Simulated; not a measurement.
Results of a calculation; reference values are marked as such.
The mean radii <r> (bohr) of the occupied orbitals of an atom or ion are listed with their occupations. Code: a radial shooting solver on a logarithmic mesh with Libxc functionals. Model: scalar-relativistic Kohn-Sham, LDA (Slater exchange, Perdew-Wang correlation), spin-polarised, spherical densities, point nucleus.

orbital  occ.      <r>
1s down     1  0.01158
1s up       1  0.01158
2s up       1  0.04859
2s down     1  0.04859
2p up       3  0.04693
2p down     3  0.04693
3s up       1   0.1259
3s down     1   0.1259
3p up       3   0.1329
3p down     3   0.1329
3d up       5   0.1216
3d down     5   0.1216
4s up       1   0.2699
4s down     1   0.2699
4p up       3   0.2962
4p down     3   0.2962
4d up       5   0.3058
4d down     5   0.3058
4f up       7   0.2946
4f down     7   0.2946
5s up       1   0.5441
5s down     1   0.5438
5p up       3   0.6203
5p down     3   0.6199
5d up       5   0.7130
5d down     5   0.7128
6s up       1    1.174
6s down     1    1.177
6p up       3    1.464
6p down     3    1.468
5f up       7   0.9737
5f down     5   0.9776
6f up       1    4.276

Name the element and its charge. Open shells, if any, are filled with parallel spins first.

Answer. Z = 102, nobelium, charge +3: No3+ in [Rn] 5f12 6f1. The 1s radius gives Z: for a bare nucleus <r> = (2 gamma + 1)/(2Z) with gamma = sqrt(1 - (Z/c)^2), 0.01145 bohr for Z = 102, and screening makes it slightly larger (0.01158 here). The occupations add up to 99, and the charge is Z minus that.

Time and hardware: the calculation behind this needed 0.47 s of wall time on one thread (processor not recorded).
